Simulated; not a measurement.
Consider the formal exchange of groups at the Si–C bond: `OC1([SiH3])[SiH2]S1` + `C#COC` → `COC#C[SiH3]` + `OC1[SiH2]S1`.

Isolated molecules relaxed with PBE0-D4/def2-TZVP; ΔE leaves out vibrations. CCSD(T)/CBS adds triple-zeta CCSD(T) − MP2 to the extrapolated MP2 energy (def2 sets, frozen cores). This one scheme is used for every species. DFT in def2-TZVPP. One conformer a species, not always the lowest.

```tsv
level	ΔE (eV)
ωB97X-V	-0.50
PBE	-0.52
HF/def2-TZVPP	-0.69
MP2/def2-TZVPP	-0.49
CCSD/def2-TZVPP	-0.53
CCSD(T)/def2-TZVPP	-0.50
MP2/def2-QZVPP	-0.48
CCSD/CBS(def2)	-0.50
```

Question: What does CCSD(T)/CBS give? (Estimate.)

Answer: The calculation gave: -0.47 eV. The listed levels differ from it by -0.03, -0.05, -0.22, -0.02, -0.06, -0.03, -0.01, -0.03 eV.

Largest T1 diagnostic among the species: 0.014.

The D4 term adds +0.10 eV with B3LYP and +0.05 eV with PBE0; it sums over pairs of atoms, weighted by their polarisabilities, and B3LYP, whose exchange is more repulsive, gets the larger term. In def2-TZVPP, CCSD(T) changes the Hartree–Fock value by +0.19 eV (the triples alone add +0.03 eV) and MP2 changes it by +0.19 eV.

B3LYP here is the variant with VWN-RPA as its local correlation; programs differ in this.

CCSD(T)/CBS has its own doubt, a few kJ/mol and more with outer-core shells, so smaller differences from it don't rank the levels.

Wall times of runs on species here (8 to 11 atoms): PBE0-D4/def2-TZVPP single point (4 runs), 2.5 to 7.5 s each; PBE0-D4/def2-TZVP vibrational analysis (2 runs), 2 to 2.4 min each. They ran on 2 to 4 threads of various Arm Neoverse processors (where recorded). Some hosts were shared with other jobs. The program was a development build.
